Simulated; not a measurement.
Ionisation ladder of francium, from Fr I to Fr X. Each ion is in the ground configuration listed by NIST, and IE = E(next ion) - E(this ion). Method: scalar-relativistic Kohn-Sham, r2SCAN, spin-polarised, spherical densities, finite nucleus; open shells are filled with parallel spins first (spin-orbit coupling, left out, can overturn this in heavy ions); meta-GGA in the generalised Kohn-Sham scheme; Fermi nuclear charge, rms radius 5.6951 fm; computed with a radial shooting solver on a logarithmic mesh with Libxc functionals.

| species | configuration | E (hartree) | IE, Delta-SCF (eV) | -e(HOMO) (eV) | HOMO | IE, NIST (eV) | kind | error (eV) |
|---|---|---|---|---|---|---|---|---|
| Fr I | [Rn] 7s1 | -24251.3150 | 3.950 | 2.434 | 7s up | 4.073 | exp. | -0.123 |
| Fr II | [Rn] | -24251.1698 | 22.196 | 17.816 | 6p | 22 | semi-emp. | -0.204 |
| Fr III | [Hg] 6p5 | -24250.3542 | 31.203 | 26.667 | 6p down | 34 | semi-emp. | -2.297 |
| Fr IV | [Hg] 6p4 | -24249.2075 | 40.316 | 35.792 | 6p down | 39 | theory | +1.216 |
| Fr V | [Hg] 6p3 | -24247.7259 | 54.305 | 49.073 | 6p up | 50 | theory | +4.305 |
| Fr VI | [Hg] 6p2 | -24245.7302 | 64.890 | 59.618 | 6p up | 67 | theory | -2.110 |
| Fr VII | [Hg] 6p1 | -24243.3456 | 75.357 | 70.214 | 6p up | 80 | theory | -4.643 |
| Fr VIII | [Hg] | -24240.5762 | 108.37 | 102.47 | 6s | 106 | theory | +2.4 |
| Fr IX | [Xe] 4f14 5d10 6s1 | -24236.5936 | 123.07 | 117.03 | 6s up | 120 | theory | +3.1 |
| Fr X | [Xe] 4f14 5d10 | -24232.0709 | 182.64 | 172.31 | 5d | 179 | theory | +3.6 |

Reference values: NIST Atomic Spectra Database (exp. = measured, semi-emp. = semi-empirical, theory = theoretical value adopted there). Errors are taken from the NIST values before rounding. The ionisation energy per charge of the ion left behind rises most, in proportion, at Fr II ([Rn]), from 3.950 to 11.098 eV. Against the entries that are not theoretical the mean signed error is -3.6 % and the largest -6.9 %. Open shells are spherical and high-spin; term and fine-structure splittings are not resolved. Spin-orbit splitting is averaged out at the scalar-relativistic level.

Cost: 11 timed runs behind this took 0.3 to 5.5 s of wall time each (median 0.35 s), on one thread (processor not recorded).
